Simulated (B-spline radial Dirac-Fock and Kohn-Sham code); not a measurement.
The free darmstadtium atom: differential elastic cross section for electrons at 104 eV

These are calculated numbers from a radial finite-basis atomic code; the model is relativistic (Dirac) partial waves in the static field of the Dirac-Fock atom with Furness-McCarthy exchange, without polarisation or absorption potentials. Below a few hundred eV the neglected polarisation potential matters, most of all at small angles.

Input of the calculation (task.json; shells as n, l, electrons):

```json
{"items": [{
  "Z": 110,
  "q": 0,
  "cfg": [[1, 0, 2], [2, 0, 2], [2, 1, 6], [3, 0, 2], [3, 1, 6], [3, 2, 10], [4, 0, 2], [4, 1, 6], [4, 2, 10], [4, 3, 14], [5, 0, 2], [5, 1, 6], [5, 2, 10], [5, 3, 14], [6, 0, 2], [6, 1, 6], [6, 2, 9], [7, 0, 1]],
  "A": 282,
  "rrms": 6.0522,
  "do": "elastic",
  "energies": [[104.0, 0]],
  "theta": [0, 10, 20, 30, 40, 50, 60, 70, 80, 90, 100, 110, 120, 130, 140, 150, 160, 170, 180]
}]}
```

Command: `python xray2_run.py task.json out`

```
θ (°)  dσ/dΩ (a₀²/sr)  Sherman function
    0             107             0.000
   10            78.0             0.019
   20            32.0             0.056
   30            6.75             0.158
   40           0.508             0.138
   50            1.10            -0.490
   60            1.23            -0.477
   70           0.360            -0.748
   80           0.101             0.781
   90           0.308             0.737
  100           0.170             0.812
  110           0.127            -0.450
  120           0.764            -0.244
  130            1.21            -0.143
  140           0.565            -0.130
  150          0.0266             0.435
  160            1.65             0.021
  170            4.94             0.004
  180            6.68             0.000
```

Q: What integrated cross sections go with this distribution?

A: The total elastic cross section is 39.7 a₀², the first transport cross section 10.3 a₀² and the second, weighted with (3/2) sin²θ, 10.2 a₀². The mean deflection is ⟨1 − cos θ⟩ = 0.259, and 11 % of the collisions scatter beyond 90°.

On this grid of angles the cross section has minima near 40°, 80°, 110°, 150°, from interference among the few low partial waves with large phase shifts.
